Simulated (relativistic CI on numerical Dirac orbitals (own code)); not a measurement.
## Sensitivity of the levels of Cn XXXIX to α and to the nuclear radius

Computed by Dirac-Coulomb-Breit CI, KLI orbitals optimised for each configuration, derivatives by finite differences, unscaled Slater integrals, QED left out (own radial code, finite nucleus).

Configurations in the expansion (outside the closed core [Kr] 4d10 4f14): 5s²5p⁶5d⁶, 5s²5p⁶5d⁵5f, 5s²5p⁴5d⁸, 5s²5p⁶5d⁵6s, 5s5p⁶5d⁷, 5s²5p⁶5d⁴6s², 5p⁶5d⁸, 5s5p⁶5d⁶6s. Levels of other configurations are missing.

With x = (α/α₀)² − 1 an excitation energy changes as ω = ω₀ + qx; K = 2q/ω₀ is the relative enhancement. Terms are leading LS components, so labels can repeat. The field-shift factor is F = δν/δ⟨r²⟩ for the transition from the lowest level.

Lowest level 5s²5p⁶5d⁶ ³F4.

| Level | ω₀ (cm⁻¹) | q (cm⁻¹) | F (GHz/fm²) |
| --- | --- | --- | --- |
| 5s²5p⁶5d⁶ ³P2 | 19020 | 1986 | -3.59 |
| 5s²5p⁶5d⁶ ³P0 | 68814 | 8203 | 7.83 |
| 5s²5p⁶5d⁶ ⁵D3 | 290782 | 319600 | 124 |
| 5s²5p⁶5d⁶ ⁵D4 | 294616 | 315400 | 124 |
| 5s²5p⁶5d⁶ ⁵D1 | 302210 | 319500 | 126 |
| 5s²5p⁶5d⁶ ³G5 | 319852 | 315100 | 125 |
| 5s²5p⁶5d⁶ ³H6 | 322975 | 314500 | 126 |
| 5s²5p⁶5d⁶ ³F2 | 334041 | 317600 | 119 |
| 5s²5p⁶5d⁶ ³D3 | 339838 | 317300 | 129 |
| 5s²5p⁶5d⁶ ³P0 | 360110 | 314600 | 131 |
| 5s²5p⁶5d⁶ ³P1 | 374806 | 320200 | 130 |
| 5s²5p⁶5d⁶ ¹G4 | 378772 | 319400 | 130 |
| 5s²5p⁶5d⁶ ¹D2 | 379313 | 323300 | 132 |

At this charge energies of transitions that change n are usually good to better than 1 %, and those within a shell (Δn = 0) to a few per cent. Terms inside the open d or f shell come out 10 to 20 % too wide with unscaled integrals.

**Question.** Which transition from the lowest level has the largest |K|?

**Answer.** 5s²5p⁶5d⁶ ⁵D3 at 290782 cm⁻¹, K = 2.2.
